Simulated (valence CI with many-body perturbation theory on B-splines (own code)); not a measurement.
Values are calculated unless marked as measured or tabulated.
# Th²⁵⁺ in three bases

Method: valence CI with perturbative core correlation (CI+MBPT): five valence electrons over a frozen Dirac-Fock core [Kr] 4d10 4f14, a basis of 9 s, 9 p, 8 d, 6 f, 3 g, 1 h functions for each j, with the one-electron correlation potential Σ1, the two-electron term Σ2, the three-electron term Σ3, Breit, model QED; selected CI, second order for the rest, scaled by the run's own slope (own B-spline code, finite nucleus).

No measured spectrum was set against this ion. As an estimate, levels hold to about 250 cm⁻¹ or 0.2 % of their energy and the worst to 1 %, as in measured heavy ions of charge 2 to 7; those with d or f electrons hold less well. The list stops below the first excitations out of the core.

The reference run has the lowest level (5s^2 5p1/2^2 5p3/2) J=3/2 and an ionisation energy of 726.167 eV. Its largest variational space holds 20000 state functions.

Levels are named by their leading jj configuration (3d3/2^4 stands for four electrons in 3d with j = 3/2), which in mixed levels can hold well under half, so a name can repeat and another be missing.

Changed runs:
A. basis 6 s, 6 p, 5 d, 3 f, 1 g
B. basis 5 s, 5 p, 4 d, 2 f

Excitation energies of the reference run in cm⁻¹, and shifts in cm⁻¹:

```csv
Level,Reference,A,B
(5s^2 5p1/2 5p3/2^2) J=3/2,440713,-155,-432
(5s^2 5p1/2 5p3/2^2) J=5/2,466093,-41,+15
(5s^2 5p1/2 5p3/2^2) J=1/2,498371,+28,+249
(5s^2 5p1/2^2 5d3/2) J=3/2,783429,+55,+475
(5s^2 5p1/2^2 5d5/2) J=5/2,883796,-27,+218
(5s^2 5p3/2^3) J=3/2,944167,-101,-91
(5s 5p1/2^2 5p3/2^2) J=5/2,955709,-43,+212
(5s 5p1/2^2 5p3/2^2) J=1/2,1011480,-26,+195
(5s 5p1/2^2 5p3/2^2) J=3/2,1019470,-23,+172
Ionisation energy (eV),726.167,-0.049,-0.153
```

Time and hardware: 3 timed runs behind this needed 70 to 99 s of wall time each, on one thread of Arm Neoverse V2. The hosts were shared, so the times are rough.
